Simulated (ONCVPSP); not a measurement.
# californium: ONCV pseudisation with PBEsol, scalar-relativistic reference atom.

californium, optimised norm-conserving Vanderbilt (ONCV), made with ONCVPSP 4.0.1 (PBEsol, scalar-relativistic). Core [Xe] 4f14 5d10, reference 5f9.5 6s2 6p6 6d0.5 7s2. Waves: 6s+7s: rc 1.85 bohr, ncon 4, nbas 7, qcut 6.7 1/bohr, 3 projectors, debl 3.7 Ha; 6p: rc 2.30 bohr, ncon 4, nbas 8, qcut 7.5 1/bohr, 3 projectors, debl 2.5 Ha; 6d: rc 2.90 bohr, ncon 4, nbas 7, qcut 3.8 1/bohr, 3 projectors, debl 0.8 Ha; 5f: rc 1.55 bohr, ncon 3, nbas 7, qcut 9.1 1/bohr, local. Local part: the f channel. Core correction: Teter function fitted to the true core (icmod 2), fcfact 0.3.

All-electron outer shells of the reference configuration (PBEsol, scalar-relativistic, ld1.x):

```csv
shell,level (eV),outermost node (bohr),outermost maximum (bohr)
5d,-129.01,0.39,0.71
6s,-58.35,0.69,1.18
6p,-25.74,0.79,1.44
5f,-6.24,0.38,0.86
7s,-4.42,1.55,3.21
6d,-1.34,0.94,2.29
```

Estimate the cutoffs (Ha) at which the residual kinetic energy of the hardest occupied pseudo-wave falls to 1 and 0.1 mHa per electron.

39 Ha and 76 Ha.

What does a ghost test show?

Ghosts flagged at negative energy: s at -100.8 eV; GHOST(+) flagged for d at 144.9 eV, p at 319.3 eV. A true bound ghost makes a file unfit for plane-wave use.

Which valence shell sets the plane-wave cutoff?

5f: 39 Ha for 1 mHa per electron, against 17 Ha for 6s.

Its largest configuration-test error is -32 meV (5f10 6s2 6p6 6d0 7s1). 1 of 4 tests not solved or not reliable.

Timing: the ONCVPSP run behind this took 9.2 s (wall time) on one thread (processor not recorded).
